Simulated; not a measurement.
Values are calculated unless marked as measured or tabulated.
All-electron atom: Rf LXXXIX in [Ne] 3s2 3p4. Code: a radial shooting solver on a logarithmic mesh with Libxc functionals. Model: scalar-relativistic Kohn-Sham, SCAN, spin-unpolarised, spherical densities, finite nucleus; meta-GGA in the generalised Kohn-Sham scheme; Fermi nuclear charge, rms radius 5.95 fm (estimated from 0.836 A^(1/3) + 0.57 fm).

Radial electron density D(r) = 4 pi r^2 rho(r):

```
   r/bohr * D(r) (the largest magnitude, 190, reaches the edge; | marks zero)
0.0006788 |       *
0.0007654 |        *
0.0008561 |          *
0.0009576 |           *
  0.00108 |             *
 0.001208 |              *
 0.001362 |                *
 0.001523 |                   *
 0.001717 |                     *
 0.001921 |                       *
 0.002148 |                          *
 0.002422 |                             *
 0.002709 |                               *
 0.003055 |                                  *
 0.003417 |                                    *
 0.003821 |                                       *
 0.004309 |                                         *
 0.004819 |                                           *
 0.005434 |                                            *
 0.006078 |                                            *
 0.006798 |                                            *
 0.007665 |                                            *
 0.008573 |                                           *
 0.009666 |                                         *
  0.01081 |                                       *
  0.01219 |                                      *
  0.01363 |                                     *
  0.01525 |                                     *
   0.0172 |                                      *
  0.01923 |                                        *
  0.02169 |                                           *
  0.02426 |                                               *
  0.02713 |                                                   *
  0.03059 |                                                     *
  0.03421 |                                                      *
  0.03858 |                                                    *
  0.04315 |                                               *
  0.04865 |                                        *
  0.05441 |                                 *
  0.06086 |                          *
  0.06862 |                     *
  0.07676 |                   *
  0.08654 |                  *
   0.0968 |                   *
   0.1083 |                   *
   0.1221 |                 *
   0.1365 |              *
    0.154 |          *
   0.1722 |      *
   0.1926 |   *
   0.2172 |*
   0.2429 |*
   0.2739 *
   0.3063 *
   0.3454 *
   0.3863 *
   0.4321 *
```

D(r) has 3 maxima, at r = 0.00643, 0.0334, 0.103 bohr, and minima at 0.0147, 0.0825 bohr, inside which lie 1.85, 10.53 electrons.

Run time: the run behind this needed 0.06 s on one thread (processor not recorded).
